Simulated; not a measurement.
Reactions of `[OH][In]([OH])[Br]`.

Calculated with an electronic-structure code (gas phase, PBE0-D4/def2-TZVP geometries, no zero-point term in ΔE). CBS: MP2 limit from def2 TZ/QZ plus the TZ coupled-cluster correction, frozen cores. This one scheme is used for every species. DFT in def2-TZVPP. def2 core potentials past Kr. For Br, Cd, In, Sn outer-core shells are correlated without core-valence functions, which leaves a few kJ/mol of doubt a bond. Scalar relativity is left out up to krypton. One conformer a species, not always the lowest.

```json
{"reaction": "`[OH][In]([OH])[Br]` + `[NH2][Sn][OH]` → `[NH2][In]([OH])[Br]` + `[OH][Sn][OH]`", "r2SCAN-D4 (eV)": "-0.25", "PBE0-D4 (eV)": "-0.25", "MP2/CBS(def2) (eV)": "-0.28", "CCSD(T)/CBS(def2) (eV)": "-0.26"}
{"reaction": "`[OH][In]([OH])[Br]` + `OC(F)(F)N[SiH3]` → `[OH][In]([F])[Br]` + `OC(O)(F)N[SiH3]`", "r2SCAN-D4 (eV)": "-0.24", "PBE0-D4 (eV)": "-0.25", "MP2/CBS(def2) (eV)": "-0.25", "CCSD(T)/CBS(def2) (eV)": "-0.25"}
{"reaction": "`[OH][In]([OH])[Br]` + H₂ → `[OH][InH][Br]` + H₂O", "r2SCAN-D4 (eV)": "0.03", "PBE0-D4 (eV)": "-0.08", "MP2/CBS(def2) (eV)": "0.09", "CCSD(T)/CBS(def2) (eV)": "0.02"}
{"reaction": "`[OH][In]([OH])[Br]` + CH₄ → `[CH3][In]([OH])[OH]` + HBr", "r2SCAN-D4 (eV)": "1.53", "PBE0-D4 (eV)": "1.50", "MP2/CBS(def2) (eV)": "1.48", "CCSD(T)/CBS(def2) (eV)": "1.47"}
{"reaction": "`[OH][In]([OH])[Br]` + H₂S → `[OH][In]([OH])[SH]` + HBr", "r2SCAN-D4 (eV)": "0.43", "PBE0-D4 (eV)": "0.42", "MP2/CBS(def2) (eV)": "0.43", "CCSD(T)/CBS(def2) (eV)": "0.44"}
{"reaction": "`[OH][In]([OH])[Br]` + NH₃ → `[NH2][In]([OH])[Br]` + H₂O", "r2SCAN-D4 (eV)": "0.16", "PBE0-D4 (eV)": "0.11", "MP2/CBS(def2) (eV)": "0.09", "CCSD(T)/CBS(def2) (eV)": "0.10"}
{"reaction": "`[OH][In]([OH])[Br]` + HCl → `[OH][In]([OH])[Cl]` + HBr", "r2SCAN-D4 (eV)": "0.20", "PBE0-D4 (eV)": "0.21", "MP2/CBS(def2) (eV)": "0.24", "CCSD(T)/CBS(def2) (eV)": "0.22"}
{"reaction": "`[OH][In]([OH])[Br]` + `CO[Si](Cl)(Cl)Cl` → `C[O][In]([OH])[Br]` + `O[Si](Cl)(Cl)Cl`", "r2SCAN-D4 (eV)": "0.11", "PBE0-D4 (eV)": "0.12", "MP2/CBS(def2) (eV)": "0.13", "CCSD(T)/CBS(def2) (eV)": "0.12"}
{"reaction": "`[OH][In]([OH])[Br]` + HCl → `[OH][In]([Cl])[Br]` + H₂O", "r2SCAN-D4 (eV)": "-0.89", "PBE0-D4 (eV)": "-0.95", "MP2/CBS(def2) (eV)": "-0.91", "CCSD(T)/CBS(def2) (eV)": "-0.89"}
{"reaction": "`[OH][In]([OH])[Br]` + `C[CH2][Cd][CH3]` → `C[CH2][In]([OH])[OH]` + `[CH3][Cd][Br]`", "r2SCAN-D4 (eV)": "-0.47", "PBE0-D4 (eV)": "-0.49", "MP2/CBS(def2) (eV)": "-0.50", "CCSD(T)/CBS(def2) (eV)": "-0.53"}
```

Largest T1 diagnostic: 0.018, for `[OH][Sn][OH]`.

Wall-clock times of runs on species here (2 to 12 atoms): PBE0-D4/def2-TZVPP single point (25 runs), 0.05 to 6 s each on 2 to 4 threads; r2SCAN-D4/def2-TZVPP single point (25 runs), 0.2 to 8.5 s each on 2 to 4 threads; PBE0-D4/def2-TZVP relaxation (25 runs), 0.15 to 68 s each on 2 to 4 threads, plus one NVIDIA H100 GPU for 3 of the runs; CCSD(T)/def2-TZVPP single point (25 runs), 0.1 s to 7.8 min each on 2 to 4 threads, plus one NVIDIA H100 GPU for 4 of the runs; PBE0-D4/def2-TZVP vibrational analysis (20 runs), 0.15 s to 3.6 min each on 2 to 4 threads, plus one NVIDIA H100 GPU for one of the runs. They ran on various AMD EPYC, Arm Neoverse and Intel Xeon processors (where recorded). Some hosts and some GPUs were shared with other jobs. The program was a development build.
